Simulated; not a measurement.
F2GeH4Si, SMILES `[F][GeH]([F])[SiH3]`. Total charge 0; spin multiplicity 1.

```xyz
8

F     0.484    2.048   -0.984
Ge    0.859    0.731    0.082
F     2.227   -0.036   -0.662
Si   -0.970   -0.803    0.048
H     1.379    1.367    1.380
H    -2.165   -0.118    0.599
H    -0.615   -1.971    0.893
H    -1.198   -1.217   -1.356
```

Problem. What are the harmonic wavenumbers in cm⁻¹ at PBE0-D4/def2-TZVP (finite differences of forces, unscaled)? (Best estimate.)

Solution. The calculation gave: 76, 117, 157, 235, 355, 504, 509, 688, 702, 728, 734, 865, 931, 933, 2158, 2236, 2252, 2261.

Problem. Is this a minimum?

Solution. Yes, all 18 modes are real.

Problem. Give the ideal-gas thermochemistry at 298.15 K and 1 bar (rigid rotor, harmonic oscillator; point group Cs, symmetry number 1).

Solution. Zero-point energy 98.3 kJ/mol; H(298) − E = 118.8 kJ/mol; entropy 348.6 J/(mol·K), of which translation 170.7, rotation 112.7, vibration 65.2; G(298) − E = 14.8 kJ/mol. Modes under 100 cm⁻¹ are hindered rotations or soft bends, so the harmonic entropy is rough.

Wall times of runs on this molecule (8 atoms): PBE0-D4/def2-TZVP relaxation, 15 s; PBE0-D4/def2-TZVP vibrational analysis, 75 s. They ran on 4 threads of Arm Neoverse V1. The hosts were shared, and the program was a development build.
